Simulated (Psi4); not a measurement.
CdCl2 (SMILES [Cl][Cd][Cl]), singlet, at a GFN2-xTB geometry (wrongly bent here: the free molecule is linear and has no dipole moment) (core potentials on Cd).

The Psi4 input:
```
memory 2 GB

molecule mol {
0 1
Cd   -0.396713    0.183899   -0.314496
Cl    1.796225    0.099293   -0.905454
Cl   -0.676094   -0.618537    1.793443
}

set {
  basis def2-sv(p)
  reference rks
}

energy('m06-2x')
print_variables()
```

Task: Estimate the nuclear repulsion energy that M06-2X/def2-SV(P) in Psi4 1.11 returns for this input.

Result: 199.3310 Eh

Task: Estimate the number of basis functions that M06-2X/def2-SV(P) returns for this input.

Result: 60

Task: What dipole moment does M06-2X/def2-SV(P) give?

Result: 5.15 D
